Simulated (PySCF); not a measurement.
**Dy(CH3)3 at several levels of theory**

Computed with PySCF 2.14.0 (density fitting, no spin-orbit coupling) at the geometry relaxed with PBE0:

```xyz
13
Dy(CH3)3 (singlet in the valence; each metal's 4f electrons, 9 of them, lie in its core potential, out of spins and levels)
Dy    0.0000    0.0000   -0.8179
C     2.2136   -0.0001    0.0103
H     2.9912    0.2781   -0.7289
H     2.3147    0.7228    0.8431
H     2.5060   -0.9884    0.4149
C    -1.1067    1.9171    0.0103
H    -1.7364    2.4514   -0.7289
H    -1.7833    1.6432    0.8431
H    -0.3970    2.6644    0.4149
C    -1.1069   -1.9170    0.0103
H    -1.2548   -2.7295   -0.7289
H    -0.5314   -2.3660    0.8431
H    -2.1090   -1.6760    0.4149
```

| level | basis | state | HOMO (eV) | gap (eV) | charge on Dy1 (e) | population of f-type functions on Dy1 (polarisation alone where 4f lies in the core) | dipole about the centre of mass (D) | largest force component (eV/Å) |
| --- | --- | --- | --- | --- | --- | --- | --- | --- |
| PBE0 | Dy lcecp-1-SVP with ECP55, C def2-SVP, H def2-SVP | singlet | -6.20 | 4.55 | 1.08 | 0.03 | 4.25 | 0.01 |
| revPBE | the same | singlet | -4.92 | 2.72 | 0.94 | 0.03 | 3.89 | 0.31 |
| PBE0 | Dy lcecp-1-TZVP with ECP55, C def2-TZVP, H def2-TZVP | singlet | -6.29 | 4.57 | 1.50 | 0.03 | 4.44 | 0.29 |

In the lcecp rows the 4f levels are missing from HOMO and gap, and the state counts the valence alone.

Charges are Mulliken's, which hang on the basis. The relaxation used the grid (50, 194), these runs (75, 302) or, all-electron (x2c bases, spin-free X2C Hamiltonian), (99, 590).

What does PBE with Dy lcecp-1-SVP with ECP55, C def2-SVP, H def2-SVP give here?

state singlet, HOMO (eV) -4.96, gap (eV) 2.68, charge on Dy1 (e) 0.89, population of f-type functions on Dy1 (polarisation alone where 4f lies in the core) 0.03, dipole about the centre of mass (D) 3.81, largest force component (eV/Å) 0.23. Time: 18 s on 2 threads of Arm Neoverse V1 (shared host), from an already converged density.

In the first row's basis the gap widens with exact exchange: 2.7 eV for PBE, revPBE (none); 4.6 eV for PBE0 (a fixed share).

No frequency check is given that shows the relaxed geometry to be a minimum, and it was reached by following one of several unstable modes of a saddle point. An lcecp potential fixes the number of 4f electrons, so in runs with it no electron can move into or out of that shell.
